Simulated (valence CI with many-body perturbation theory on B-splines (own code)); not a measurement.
The numbers below are computed, except where a source is named.
## A CI+MBPT run for Bk²⁵⁺

The program does CI of the valence electrons with many-body perturbation theory for a frozen closed Dirac-Fock core.

Command, and the settings that its task file holds:

```sh
python run_cv.py task.json out
```

```
atom Bk  Z=97  mass_number=247  rms_radius_fm=5.8153
core [Xe] 4f14
valence 6d4
avg = 1
basis = S
breit = 1
cap = 10000
capref = 1200
cscale = 1
de = 0.0
dress = 0
eps = 2e-08
extrap = 1
h = 0.27
hh = 1
l2 = 3
lcore = 6
maxit = 60
n2 = 5
natural = 1
nlev = 21
nno = [3, 3, 3, 3, 1]
nroot = 26
nsp = [3, 3, 2, 2, 0]
pt2 = 1
qed = 1
rpa = 1
s1 = 1
s2 = 1
s3 = 1
screen = 1
tol = 2e-05
whole = 1
```

What became of the run, and why?

It gave no result: the start configuration must fill the lowest shells above the core. The program said: "6d is not the lowest shell of its kind above the core".

Time and hardware: a run of the calculation behind this lasted 0.6 s of wall time on one thread of Arm Neoverse V2. The host was shared, so the time is rough.
